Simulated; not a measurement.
Input and output for `C[N]1[CH2][AlH]1`.

```yaml
crystal:
  periodic: [false, false, false]
  atoms:
    - {symbol: C, position_ang: [-1.490823, 0.488577, -0.368277]}
    - {symbol: N, position_ang: [0.238421, -0.132643, -0.166910]}
    - {symbol: C, position_ang: [0.602741, -0.533280, 1.123682]}
    - {symbol: Al, position_ang: [1.551440, -0.277103, -0.729826]}
    - {symbol: H, position_ang: [-1.460524, 0.920514, -1.335514]}
    - {symbol: H, position_ang: [-1.931832, -0.357295, -0.051411]}
    - {symbol: H, position_ang: [-1.352315, 1.429070, 0.045214]}
    - {symbol: H, position_ang: [0.727570, 0.504442, 1.596607]}
    - {symbol: H, position_ang: [0.365138, -1.555257, 1.669302]}
    - {symbol: H, position_ang: [2.836737, -0.557223, -1.766254]}
basis:
  gaussian: {orbitals: def2-SVPD}
total_charge: 1
magnetization: {spin_polarized: true, initial_magnetization: 1}
hamiltonian: {xc: {name: HF}}
correlation: {active_space: {window: {electrons: 3, orbitals: 2}}}
output: {forces: true}
```

```sh
$ dft run in.yaml --threads 2 --pin off --events-out ev --progress --plain --max-ram 4352MiB
```

Output, abridged:

```
Error: invalid value for `correlation.active_space`: it starts from restricted Hartree–Fock orbitals; set hamiltonian.xc: hf without magnetization.spin_polarized
```
